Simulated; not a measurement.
C₂H₆BrIn⁺, that is InMe2Br with one electron fewer, relaxed as a doublet with UKS r2SCAN-D4/def2-SVP, starting from the r2SCAN-D4/def2-SVP geometry of the neutral singlet. Force threshold 0.02 eV/Å.

In the def2 sets In takes a core potential; there is no spin–orbit coupling.

Start:

```xyz
10

In   -0.2375   -0.3225   -0.2174
C     0.5837   -1.0654    1.6317
H     0.1446   -0.5186    2.4799
H     1.6743   -0.9201    1.6475
H     0.3513   -2.1345    1.7255
C    -0.2413    1.5307   -1.3180
H    -0.8805    1.4220   -2.2042
H     0.7839    1.7774   -1.6334
H    -0.6199    2.3472   -0.6851
Br   -1.5584   -2.1161   -1.4265
```

| step | energy (eV) | largest force component (eV/Å) | SCF passes |
| --- | --- | --- | --- |
| 1 | -77374.6901 | 1.320 | 21 |
| 2 | -77374.8368 | 0.749 | 26 |
| 3 | -77374.9049 | 0.401 | 28 |
| 4 | -77374.9521 | 0.228 | 21 |
| 5 | -77374.9611 | 0.407 | 22 |
| 6 | -77374.9689 | 0.149 | 23 |
| 7 | -77374.9703 | 0.011 | 24 |

Force components are those of the run's own axes.

End:

```xyz
10

In   -0.4948   -0.6721   -0.4529
C     0.5877   -0.8453    1.5186
H     0.0342   -0.1733    2.1856
H     1.6156   -0.5310    1.3038
H     0.4587   -1.9166    1.7234
C    -0.1371    1.4575   -1.1059
H    -0.7712    1.5005   -2.0016
H     0.9422    1.4987   -1.2963
H    -0.4761    2.0714   -0.2633
Br   -1.7593   -2.3898   -1.6114
```

By distances, no bond broke or formed. The bond that changes most is In1–Br10, from 2.53 to 2.43 Å (atoms count from 1).

No frequencies were taken in this run, so the end may be a saddle point.

It took 21 s on 4 threads of Arm Neoverse V2 on a shared host.
